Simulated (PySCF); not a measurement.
Isomers of C6H13N.

All values: PBE0/def2-SVPD (PySCF) at GFN2-xTB geometries, gas phase, one conformer each. Core orbitals are frozen in the response; Δα² is half the sum of the squared differences of the principal polarisabilities.

Question: Rank by polarisability anisotropy Δα, lowest first.
A. `[CH3:1][NH:2][CH2:3][C@@H:4]1[CH2:5][C@H:6]1[CH3:7]` with C1–N2–C3–C4 178°, N2–C3–C4–C5 147°
B. `[H]/[N:7]=[CH:6]/[C@H:4]([CH2:3][CH2:2][CH3:1])[CH3:5]` with C1–C2–C3–C4 180°, C2–C3–C4–C5 -175°, C3–C4–C6–N7 -123°
C. `[CH2:1]=[CH:2][CH2:3][CH2:4][NH:5][CH2:6][CH3:7]` with C1–C2–C3–C4 116°, C2–C3–C4–N5 -69°, C3–C4–N5–C6 176°, C4–N5–C6–C7 -179°
D. `[CH3:1][CH2:2]/[CH:3]=[N:4]\[CH2:5][CH2:6][CH3:7]` with C1–C2–C3–N4 -179°, C3–N4–C5–C6 110°, N4–C5–C6–C7 60°

Answer: B (2.54 Å³), C (2.99 Å³), A (3.25 Å³), D (5.23 Å³).

Question: Rank by mean static polarisability, lowest first.
A. `[CH2:1]=[N:2][C@H:3]([CH3:4])[CH2:5][CH2:6][CH3:7]` with C1–N2–C3–C4 -119°, N2–C3–C5–C6 -68°, C3–C5–C6–C7 -179°
B. `[CH3:1][CH2:2][NH:3][CH:4]1[CH2:5][CH2:6][CH2:7]1` with C1–C2–N3–C4 179°, C2–N3–C4–C5 -179°, N3–C4–C5–C6 -130°, C4–C5–C6–C7 12°, C5–C6–C7–C4 -12°, N3–C4–C7–C6 130°
C. `[CH2:1]=[CH:2][CH2:3][CH2:4][NH:5][CH2:6][CH3:7]` with C1–C2–C3–C4 116°, C2–C3–C4–N5 -69°, C3–C4–N5–C6 176°, C4–N5–C6–C7 -179°

Answer: B (11.89 Å³), A (12.27 Å³), C (12.49 Å³).

All values together:

```csv
SMILES,μ (D),HOMO (eV),LUMO (eV),α (Å³),Δα (Å³)
CCNC1CCC1,0.87,-6.36,0.84,11.89,3.20
C=CCC(C)(C)N,1.09,-6.85,0.30,12.28,3.38
C=N[C@H](C)CCC,1.33,-7.22,-0.26,12.27,2.76
[H]/N=C/[C@@H](C)CCC,1.72,-7.31,-0.04,12.11,2.54
CC/C=N\CCC,1.97,-6.70,-0.03,12.28,5.23
C=CCCNCC,0.84,-6.37,0.23,12.49,2.99
CNC[C@@H]1C[C@H]1C,0.80,-6.36,0.89,12.02,3.25
```

Conformers: `[CH3:1][CH2:2][NH:3][CH:4]1[CH2:5][CH2:6][CH2:7]1` with C1–C2–N3–C4 179°, C2–N3–C4–C5 -179°, N3–C4–C5–C6 -130°, C4–C5–C6–C7 12°, C5–C6–C7–C4 -12°, N3–C4–C7–C6 130°; `[CH2:1]=[CH:2][CH2:3][C:4]([CH3:5])([CH3:6])[NH2:7]` with C1–C2–C3–C4 116°, C2–C3–C4–C5 65°, C3–C4–N7–H 64° and -177°; `[CH2:1]=[N:2][C@H:3]([CH3:4])[CH2:5][CH2:6][CH3:7]` with C1–N2–C3–C4 -119°, N2–C3–C5–C6 -68°, C3–C5–C6–C7 -179°; `[H]/[N:7]=[CH:6]/[C@H:4]([CH2:3][CH2:2][CH3:1])[CH3:5]` with C1–C2–C3–C4 180°, C2–C3–C4–C5 -175°, C3–C4–C6–N7 -123°; `[CH3:1][CH2:2]/[CH:3]=[N:4]\[CH2:5][CH2:6][CH3:7]` with C1–C2–C3–N4 -179°, C3–N4–C5–C6 110°, N4–C5–C6–C7 60°; `[CH2:1]=[CH:2][CH2:3][CH2:4][NH:5][CH2:6][CH3:7]` with C1–C2–C3–C4 116°, C2–C3–C4–N5 -69°, C3–C4–N5–C6 176°, C4–N5–C6–C7 -179°; `[CH3:1][NH:2][CH2:3][C@@H:4]1[CH2:5][C@H:6]1[CH3:7]` with C1–N2–C3–C4 178°, N2–C3–C4–C5 147°.

Time and hardware: 7 timed runs behind this (TDDFT PBE0/def2-SVPD; inputs of 20 atoms) took 43 s to 1.7 min of wall time each (median 72 s), on one thread of various Arm Neoverse and Intel Xeon processors (where recorded). Some hosts were shared with other jobs, which can slow a run.
